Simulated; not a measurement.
Consider the ligand exchange at a Zn–C bond: `C[CH2][ZnH]` + `OCF` → `FC[O][ZnH]` + `CC`.

Calculated with an electronic-structure code (gas phase, PBE0-D4/def2-TZVP geometries, no zero-point term in ΔE). CCSD(T)/CBS adds triple-zeta CCSD(T) − MP2 to the extrapolated MP2 energy (def2 sets, frozen cores). This one scheme is used for every species. DFT in def2-TZVPP. B3LYP here is the variant with VWN-RPA as its local correlation; programs differ in this. Scalar relativity is left out up to krypton. Each species was taken in one conformer, which may not be the lowest.

| level | ΔE (kJ/mol) | difference from CCSD(T)/CBS |
| --- | --- | --- |
| B3LYP-D4 | -99.0 | 1.1 |
| PBE | -89.9 | 10.2 |
| MP2/def2-TZVPP | -96.9 | 3.2 |
| SCS-MP2/def2-TZVPP | -101.4 | -1.3 |
| CCSD(T)/def2-TZVPP | -99.8 | 0.3 |
| HF/def2-QZVPP | -119.4 | -19.3 |
| SCS-MP2/def2-QZVPP | -102.3 | -2.2 |
| HF/CBS(def2) | -119.7 | -19.6 |
| MP2/CBS(def2) | -97.2 | 2.9 |
| CCSD/CBS(def2) | -101.7 | -1.6 |
| CCSD(T)/CBS | -100.1 | 0 |

Largest T1 diagnostic among the species: 0.016.

In def2-TZVPP, CCSD(T) changes the Hartree–Fock value by +17.1 kJ/mol (the triples alone add +1.6 kJ/mol) and MP2 by +20.0 kJ/mol.

Wall-clock times of runs on species here (6 to 9 atoms): PBE0-D4/def2-TZVPP single point (4 runs), 0.65 to 2.3 s each on 2 to 4 threads; CCSD(T)/def2-QZVPP single point, 4.8 min on 2 threads. They ran on Arm Neoverse V1 or Arm Neoverse V2 (where recorded). Some hosts were shared with other jobs. The program was a development build.
